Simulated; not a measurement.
All-electron atom: the neptunium ion Np+ in [Rn] 5f4 6d1 7s1.

All-electron calculation, Dirac Kohn-Sham, PBE, spin-unpolarised, spherical densities, finite nucleus; open shells fill j = l - 1/2 first; Fermi nuclear charge, rms radius 5.7436 fm. Program: a radial shooting solver on a logarithmic mesh with Libxc functionals.

Energy parts (eV):
| part | energy |
|---|---|
| total | -785316.33 |
| kinetic | 965923.24 |
| electron-nucleus | -2029886.46 |
| Hartree | 291924.63 |
| exchange-correlation | -13277.75 |

Orbitals (lengths in bohr, moments of r in powers of bohr):
1s1/2: occ. 2; eigenvalue (eV) -118740.7; <r> 0.01344; small-component weight 1.30e-01
2s1/2: occ. 2; eigenvalue (eV) -22274.46; <r> 0.05562; small-component weight 3.08e-02
2p1/2: occ. 2; eigenvalue (eV) -21510.43; <r> 0.04494; small-component weight 3.10e-02
2p3/2: occ. 4; eigenvalue (eV) -17471.83; <r> 0.05531; small-component weight 2.61e-02
3s1/2: occ. 2; eigenvalue (eV) -5647.801; <r> 0.1448; small-component weight 1.06e-02
3p1/2: occ. 2; eigenvalue (eV) -5294.825; <r> 0.1359; small-component weight 1.06e-02
3p3/2: occ. 4; eigenvalue (eV) -4361.700; <r> 0.1546; small-component weight 9.13e-03
3d3/2: occ. 4; eigenvalue (eV) -3795.963; <r> 0.1332; small-component weight 9.02e-03
3d5/2: occ. 6; eigenvalue (eV) -3607.702; <r> 0.1387; small-component weight 8.66e-03
4s1/2: occ. 2; eigenvalue (eV) -1453.209; <r> 0.3146; small-component weight 3.86e-03
4p1/2: occ. 2; eigenvalue (eV) -1292.567; <r> 0.3126; small-component weight 3.76e-03
4p3/2: occ. 4; eigenvalue (eV) -1047.971; <r> 0.3493; small-component weight 3.21e-03
4d3/2: occ. 4; eigenvalue (eV) -790.4236; <r> 0.3456; small-component weight 3.00e-03
4d5/2: occ. 6; eigenvalue (eV) -745.5678; <r> 0.3566; small-component weight 2.86e-03
4f5/2: occ. 6; eigenvalue (eV) -406.9687; <r> 0.3448; small-component weight 2.52e-03
4f7/2: occ. 8; eigenvalue (eV) -395.1701; <r> 0.3502; small-component weight 2.47e-03
5s1/2: occ. 2; eigenvalue (eV) -329.3458; <r> 0.6539; small-component weight 1.25e-03
5p1/2: occ. 2; eigenvalue (eV) -266.3123; <r> 0.6792; small-component weight 1.16e-03
5p3/2: occ. 4; eigenvalue (eV) -207.7014; <r> 0.7582; small-component weight 9.66e-04
5d3/2: occ. 4; eigenvalue (eV) -114.9443; <r> 0.8469; small-component weight 7.71e-04
5d5/2: occ. 6; eigenvalue (eV) -106.2220; <r> 0.8749; small-component weight 7.28e-04
5f5/2: occ. 4; eigenvalue (eV) -10.4471; <r> 1.389; small-component weight 3.25e-04
5f7/2: occ. 0; eigenvalue (eV) -9.4883; <r> 1.435; small-component weight 3.09e-04
6s1/2: occ. 2; eigenvalue (eV) -55.3939; <r> 1.442; small-component weight 3.05e-04
6p1/2: occ. 2; eigenvalue (eV) -37.0911; <r> 1.612; small-component weight 2.43e-04
6p3/2: occ. 4; eigenvalue (eV) -27.5547; <r> 1.852; small-component weight 1.84e-04
6d3/2: occ. 1; eigenvalue (eV) -8.1424; <r> 2.853; small-component weight 7.48e-05
6d5/2: occ. 0; eigenvalue (eV) -7.5351; <r> 3.004; small-component weight 6.70e-05
7s1/2: occ. 1; eigenvalue (eV) -9.3539; <r> 3.723; small-component weight 4.49e-05
7p1/2: occ. 0; eigenvalue (eV) -6.0660; <r> 4.575; small-component weight 2.89e-05
7p3/2: occ. 0; eigenvalue (eV) -5.1086; <r> 5.180; small-component weight 2.31e-05

The highest occupied level is 6d3/2 at -8.142 eV. The configuration is held as typed, so some empty levels lie below it. The density falls to 0.001 e/bohr^3 at r = 4.73 bohr. Summed over all electrons, <r^2> = 78.47 bohr^2, which gives a Langevin (diamagnetic) susceptibility term of -62.1 x 10^-6 cm^3/mol.

Cost: the calculation behind this took 0.25 s (wall time) on one thread (processor not recorded).
